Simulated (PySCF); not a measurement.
Telling isomers of C$_{6}$H$_{10}$N$_{2}$O apart by NMR

PySCF calculation with GFN2-xTB geometry and shieldings: GIAO PBE0/pcSseg-1; isolated molecule, one conformer, relativity neglected, one averaged value for each set of equivalent atoms.

Chemical shifts δ = σref − σ; TMS for ¹H and ¹³C, all at this level. Where no couplings were computed, multiplicities follow the n + 1 count of equivalent neighbours, and m marks all less simple cases (inequivalent or close neighbours, rings, F or P nearby). Shifts are as computed. Against solution values, carbons near 30 ppm lie about +3 ppm off and those near 130 ppm about +5 ppm. Of 1211 compounds with measured shifts, 218 miss one by over three times the rms of a fit or turn the order of signals round; such compounds aren't used in these exercises.

(1) Tabulate the signals of `CCn1cc(OC)cn1`, `CC(C)Cc1ncno1`, `COc1c(C)cnn1C`, `Cc1nnc(C(C)C)o1`, `C=CN1C[C@@H](OC)C=N1` and their relative energies.

(2) What is the quickest way to tell Cc1nnc(C(C)C)o1 from C=CN1C[C@@H](OC)C=N1?

(3) What is the quickest way to tell CC(C)Cc1ncno1 from C=CN1C[C@@H](OC)C=N1?

(4) What is the quickest way to tell CCn1cc(OC)cn1 from C=CN1C[C@@H](OC)C=N1?

Results:

(1) 
```json
{"SMILES": "CCn1cc(OC)cn1", "carbon types": "1×C 2×CH 1×CH2 2×CH3", "δC": "155.3, 124.7, 117.1, 58.2, 50.7, 20.4", "δH": "7.09 (m, 1H), 7.08 (m, 1H), 4.14 (q, 2H), 3.89 (s, 3H), 1.35 (t, 3H)", "E rel. (kcal/mol)": "16.6"}
{"SMILES": "CC(C)Cc1ncno1", "carbon types": "1×C 2×CH 1×CH2 2×CH3", "δC": "188.6, 163.4, 39.4, 34.9, 24.3", "δH": "8.41 (s, 1H), 2.83 (d, 2H), 2.29 (m, 1H), 0.95 (d, 6H)", "E rel. (kcal/mol)": "11.7"}
{"SMILES": "COc1c(C)cnn1C", "carbon types": "2×C 1×CH 3×CH3", "δC": "156.4, 141.8, 97.9, 58.5, 36.7, 12.0", "δH": "7.01 (s, 1H), 4.30 (s, 3H), 3.68 (s, 3H), 2.37 (s, 3H)", "E rel. (kcal/mol)": "14.2"}
{"SMILES": "Cc1nnc(C(C)C)o1", "carbon types": "2×C 1×CH 3×CH3", "δC": "180.5, 167.2, 30.7, 25.1, 13.5", "δH": "2.99 (sept, 1H), 2.59 (s, 3H), 1.46 (d, 6H)", "E rel. (kcal/mol)": "0.0"}
{"SMILES": "C=CN1C[C@@H](OC)C=N1", "carbon types": "3×CH 2×CH2 1×CH3", "δC": "142.2, 137.3, 88.6, 83.5, 59.2, 52.2", "δH": "7.14 (m, 1H), 6.36 (d, 1H), 4.75 (m, 1H), 4.02 (m, 1H), 3.75 (m, 1H), 3.51 (s, 3H), 3.42 (m, 1H), 3.39 (m, 1H)", "E rel. (kcal/mol)": "44.0"}
```

Energies are electronic energies at PBE0/pcSseg-1 on these geometries, without zero-point or thermal terms, each for the one conformer computed, which needn't be the lowest.

(2) Count the carbon signals: 5 against 6. The first has a substituted aromatic carbon next to the ring oxygen (C) at 180.5 ppm, the second an alkene carbon bearing nitrogen (CH) at 142.2 ppm. In the proton spectra the most deshielded non-exchanging signals are 2.99 (sept, 1H) and 7.14 (m, 1H).

(3) Count the carbon signals: 5 against 6. The first has a substituted aromatic carbon next to the ring oxygen (C) at 188.6 ppm, the second an sp3 CH bonded to O at 88.6 ppm. Their most deshielded carbons lie at 188.6 and 142.2 ppm. In the proton spectra the most deshielded non-exchanging signals are 8.41 (s, 1H) and 7.14 (m, 1H).

(4) Both give the same number of carbon signals, but DEPT or the intensities differ. The first has an aromatic carbon bearing oxygen (C) at 155.3 ppm, the second a β carbon of an enol-ether or enamine type C=C (CH2) at 83.5 ppm. Their most deshielded carbons lie at 155.3 and 142.2 ppm.

Time and hardware: 5 timed runs behind this (PBE0/pcSseg-1 NMR shielding; inputs of 19 atoms) needed 33 s to 1.8 min of wall time each (median 38 s), on one thread of Arm Neoverse V1 (where recorded). Some hosts were shared with other jobs, which can slow a run.
